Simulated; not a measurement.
Worked example: the step energy

An elementary step of C2H8AlNO, closed shell (C₂H₈AlNO ([CH3][O][Al]([CH3])[NH2]) → C₂H₅AlO ([CH3][Al]1[CH2][O]1) + NH₃ (still joined by a long Al–N bond); Al–N, C–H broken or loosened, Al–C, N–H formed or tightened). “Start” and “end” are the PBE0-D4/def2-TZVP structures reached by relaxing down either side of its saddle point, with the molecules still in contact.

Basis: def2-TZVPP and def2-QZVPP; cores frozen in the correlated methods.

Energies in eV:

| quantity | end | start |
| --- | --- | --- |
| Hartree–Fock, triple zeta (X = 3) | -12292.29937 | -12294.59612 |
| Hartree–Fock, quadruple zeta (X = 4) | -12292.77654 | -12295.09021 |
| MP2 correlation, X = 3 | -24.48695 | -24.08356 |
| MP2 correlation, X = 4 | -26.21232 | -25.80538 |
| CCSD(T) correlation, X = 3 | -26.53117 | -26.11538 |

Problem. Work out the step energy at the basis limit: extrapolate Hartree–Fock as E(X) = E∞ + A exp(−7.88 √X) and the MP2 correlation as E(X) = E∞ + B X^−2.97 (the exponents that Neese and Valeev fitted for def2-TZVPP and QZVPP), then add CCSD(T) − MP2 in triple zeta.

Solution. Each step is linear, so take the differences first (end − start): Hartree–Fock 2.29675 (X = 3) and 2.31367 (X = 4); MP2 correlation -0.40339 and -0.40694; CCSD(T) correlation -0.41579.
Two points give E∞ = E(4) + w [E(4) − E(3)], with w = 1/(exp(7.88 (2 − √3)) − 1) = 0.1377 for Hartree–Fock and w = 1/((4/3)^2.97 − 1) = 0.7407 for the correlation.
Hartree–Fock: 2.31367 + 0.1377 × 0.01692 = 2.3160 eV.
MP2 correlation: -0.40694 + 0.7407 × (-0.00355) = -0.4096 eV.
CCSD(T) − MP2: -0.41579 − (-0.40339) = -0.0124 eV.
Sum: 2.3160 + (-0.4096) + (-0.0124) = 1.8940 eV, or 43.68 kcal/mol. Plain CCSD(T) in triple zeta gives 1.8810 eV, so the larger basis shifts the result by 0.0130 eV.

The T1 diagnostic stays at or below 0.014.

Labels in which every atom is bracketed show which atoms are joined, not bond orders.

For scale, one of the runs: CCSD(T)/def2-TZVPP, 278 basis functions, launched by `dft run in.yaml --threads 8 --pin off --events-out ev --progress --plain --max-ram 19148MiB`. Time: 63 s of wall clock on 8 CPU threads of a Oxide Virtual Turin-like; the host was shared. Peak host memory: 7.9 GiB.
